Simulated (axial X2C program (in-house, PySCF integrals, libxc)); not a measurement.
**Spin–orbit effects down a group: molecules with Li, CCSD**

All values come from calculations with an in-house relativistic program for diatomic molecules, spin-free (one-electron X2C) or two-component (2c: spin–orbit coupling with atomic mean-field Coulomb and Gaunt terms, which also bring small scalar terms), in Dyall basis sets with cores contracted in-house; open shells are unrestricted.

Basis sets: At dyall-cv3z, Br dyall-cv3z, F dyall-av3z, I dyall-cv3z, Li dyall-cv3z. Frozen shells (counts by l): LiF F 1s, Li 1s, 8 electrons correlated; LiBr Br 3s2p1d, Li 1s, 8 electrons correlated; LiI I 4s3p2d, Li 1s, 8 electrons correlated; LiAt At 5s4p3d1f, Li 1s, 8 electrons correlated. Coupled cluster in natural virtuals with an MP2 remainder. Where the outer core of a metal is frozen, bonds come out longer and ionisation energies lower.

```
molecule  spin-free state  Re (Å)  ωe (cm⁻¹)  De (eV)  2c state  Re 2c (Å)  ωe 2c (cm⁻¹)  De 2c (eV)
     LiF   M_S = 0, Λ = 0   1.577      898.9     5.72     Ω = 0      1.577         898.8        5.71
    LiBr   M_S = 0, Λ = 0   2.192      555.0     4.13     Ω = 0      2.193         554.5        3.98
     LiI   M_S = 0, Λ = 0   2.421      487.6     3.58     Ω = 0      2.423         486.5        3.29
    LiAt   M_S = 0, Λ = 0   2.507      457.0     3.28     Ω = 0      2.524         441.8        2.52
```

Each entry is the lowest single determinant of a limited PBE0 search at one distance. De goes to single-determinant-based atoms at the same level (for ions the charge split of lowest energy) and is withheld (n/a) where an atom does not fit its ground term or J level. Main or longest-lived isotopes.

Run times: 8 timed runs behind this (inputs of 2 atoms) took 4.8 to 20 s of wall time each (median 12 s), on one thread of various Arm Neoverse processors (where recorded). Some hosts were shared, so the times are rough.
